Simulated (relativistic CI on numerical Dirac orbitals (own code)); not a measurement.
**What each ingredient does to the levels of Rg⁶⁴⁺**

Base calculation: Dirac-Coulomb-Breit CI, orbitals from a KLI potential per configuration, model QED, unscaled Slater integrals.

CI space (outside the closed core [Ar] 3d10): 4s²4p⁶4d¹⁰4f, 4s²4p⁶4d⁹4f², 4s²4p⁵4d¹⁰4f², 4s²4p⁶4d¹⁰5s, 4s²4p⁴4d¹⁰4f³, 4s²4p⁶4d¹⁰5p, 4s4p⁶4d¹⁰4f², 4s²4p⁶4d⁹4f5s, 4s²4p⁶4d⁸4f²5s, 4s²4p⁶4d¹⁰5d, 4s²4p⁶4d⁹5s², 4s²4p⁶4d⁹4f5p, 4s²4p⁶4d¹⁰5f, 4p⁶4d¹⁰4f³, 4s²4p⁶4d⁹5s5p, 4s²4p⁶4d¹⁰5g. Levels of other configurations are missing.

Variants: (1) configuration mixing switched off; (2) only the first 3 configurations. Shifts of the energy above 4s²4p⁶4d¹⁰4f ²F°5/2, in eV, for the lowest level and the first level of each name with at least 55 % of one term (blank where a level changes its place among those of its configuration and J or its character, or is not in the variant):

| Level | Base | Δ(1) | Δ(2) |
| --- | --- | --- | --- |
| 4s²4p⁶4d¹⁰4f ²F°5/2 | 0.000 | 0.000 | 0.000 |
| 4s²4p⁶4d¹⁰4f ²F°7/2 | 44.498 | -0.005 | -0.008 |
| 4s²4p⁶4d⁹4f² ⁴F3/2 | 380.543 | -0.765 | -0.548 |
| 4s²4p⁶4d⁹4f² ⁴K15/2 | 426.475 | -0.824 | -0.608 |
| 4s²4p⁶4d⁹4f² ²L17/2 | 434.267 | -0.824 | -0.607 |
| 4s²4p⁶4d⁹4f² ²K15/2 | 449.166 | -0.823 | -0.607 |
| 4s²4p⁶4d⁹4f² ²I13/2 | 451.221 | -0.736 | -0.519 |
| 4s²4p⁶4d⁹4f² ⁴K17/2 | 470.630 | -0.824 | -0.608 |
| 4s²4p⁶4d⁹4f² ⁴I15/2 | 480.655 | -0.824 | -0.607 |

At this charge energies of transitions that change n are usually good to better than 1 %, and those within a shell (Δn = 0) to a few per cent.

Ionisation energy from the two ground configurations alone: base 4234.39 eV.

LS names give the leading component of a level, which can be under half, so a name can repeat, a term be missing and a line seem to break the LS rules.

Time and hardware: 3 timed runs behind this needed 0.35 to 2.5 s of wall time each, on one thread (processor not recorded).
